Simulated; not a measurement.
A set of 12 reactions (ligand exchange), with CCSD(T)/CBS values in kJ/mol:

```json
{"reaction": "`C[SiH2]P` + `CCN[SiH3]` → `CCN([SiH3])P` + `C[SiH3]`", "ΔE": "31.8"}
{"reaction": "`C=[C]([AlH2])[GeH3]` + `O[SiH](O)F` → `O[SiH](F)[O][GeH3]` + `C=[CH][AlH2]`", "ΔE": "-43.7"}
{"reaction": "`C[S][GeH2][SiH3]` + `CCN` → `CCN[SiH3]` + `C[S][GeH3]`", "ΔE": "-24.6"}
{"reaction": "`OB[SiH2][SiH2]F` + `[AlH2][SH]` → `F[SiH2][S][AlH2]` + `OB[SiH3]`", "ΔE": "-68.8"}
{"reaction": "`C=[C]([AlH2])[GeH3]` + `CCO` → `CC[O][GeH3]` + `C=[CH][AlH2]`", "ΔE": "-28.2"}
{"reaction": "`N=[C](O)[GeH2][OH]` + H₂Te → `[OH][GeH2][TeH]` + `N=CO`", "ΔE": "-91.3"}
{"reaction": "`BN[SiH2]C` + `PS` → `C[SiH2]SP` + `BN`", "ΔE": "-21.0"}
{"reaction": "`OC(O)(O)[SiH3]` + `OB(O)Br` → `OB(Br)O[SiH3]` + `OC(O)O`", "ΔE": "-124.2"}
{"reaction": "`[GeH3][CH]1O[SiH2]O1` + `NB(O)F` → `OB(F)[NH][GeH3]` + `C1O[SiH2]O1`", "ΔE": "-43.4"}
{"reaction": "`N[SiH2][SiH](F)[SiH3]` + `C=N` → `C=N[SiH2]N` + `F[SiH2][SiH3]`", "ΔE": "-56.3"}
{"reaction": "`C[CH2][Al]([F])[F]` + `C[SeH]` → `C[Se][Al]([F])[F]` + `CC`", "ΔE": "-119.5"}
{"reaction": "`[AlH2][SiH2][SiH2]Cl` + H–F → `F[SiH2][AlH2]` + `[SiH3]Cl`", "ΔE": "-77.8"}
```

Calculated with an electronic-structure code (gas phase, PBE0-D4/def2-TZVP geometries, no zero-point term in ΔE). CCSD(T)/CBS is the MP2 limit (def2-TZVPP, def2-QZVPP) plus CCSD(T) − MP2 in def2-TZVPP, frozen cores. This one scheme is used for every species. Functionals use def2-TZVPP. B3LYP here is the variant with VWN-RPA as its local correlation; programs differ in this. def2 core potentials past Kr. For Br, Ge, Se, Te outer-core shells are correlated without core-valence functions, which leaves a few kJ/mol of doubt a bond. Scalar relativity is left out up to krypton. Each species was taken in one conformer, which may not be the lowest. Close contacts that the SMILES don't draw, and that count in the energies: Cl···Al 2.53 Å in `[AlH2][SiH2][SiH2]Cl`.

(1) Give the mean, mean absolute and largest difference (level minus CCSD(T)/CBS, kJ/mol) for: r2SCAN-D4, PBE0-D4, ωB97X-V, ωB97M-V, PBE0, B3LYP, MP2/def2-TZVPP, SCS-MP2/def2-TZVPP, CCSD(T)/def2-TZVPP, HF/def2-QZVPP, MP2/def2-QZVPP, HF/CBS(def2), MP2/CBS(def2), CCSD/CBS(def2). (Estimate.)

The largest T1 diagnostic in the set is 0.014, for `OB[SiH2][SiH2]F` (customary mark 0.02).

CCSD(T)/CBS is a level of theory with its own doubt, and the functionals carry their triple-zeta basis error, so these figures describe this set and don't rank the functionals.

Results:

(1) Computed: 
```csv
level,mean,mean absolute,largest
r2SCAN-D4,1.6,3.9,7.9
PBE0-D4,5.5,7.5,19.5
ωB97X-V,-0.7,3.7,-7.4
ωB97M-V,-0.8,3.0,6.5
PBE0,4.7,6.3,13.3
B3LYP,-2.2,6.0,-25.6
MP2/def2-TZVPP,-3.6,3.7,-10.4
SCS-MP2/def2-TZVPP,-6.2,7.5,-17.3
CCSD(T)/def2-TZVPP,0.2,2.5,7.5
HF/def2-QZVPP,-17.9,20.4,-64.7
MP2/def2-QZVPP,-4.1,4.3,-10.6
HF/CBS(def2),-18.1,20.6,-65.1
MP2/CBS(def2),-3.8,4.6,-10.5
CCSD/CBS(def2),-2.0,2.6,-9.7
```

Wall times of runs on species here (2 to 15 atoms): PBE0-D4/def2-TZVPP single point (45 runs), 0.15 to 14 s each on 2 to 4 threads, plus one NVIDIA H100 GPU for one of the runs; B97M-V/def2-TZVPP single point (36 runs), 0.45 to 21 s each on 2 to 4 threads; wB97M-V/def2-TZVPP single point (45 runs), 0.55 to 24 s each on 2 to 4 threads, plus one NVIDIA H100 GPU for one of the runs; MP2/def2-QZVPP single point (33 runs), 6 to 50 s each on 2 to 4 threads, plus one NVIDIA H100 GPU for 2 of the runs; CCSD(T)/def2-QZVPP single point (11 runs), 0.75 s to 9.2 min each on 2 threads, plus one NVIDIA H100 GPU for 2 of the runs; PBE0-D4/def2-TZVP vibrational analysis (36 runs), 1.2 s to 5 min each on 2 to 4 threads, plus one NVIDIA H100 GPU for one of the runs. They ran on various AMD EPYC, Arm Neoverse and Intel Xeon processors (where recorded). Some hosts and some GPUs were shared with other jobs. The program was a development build.
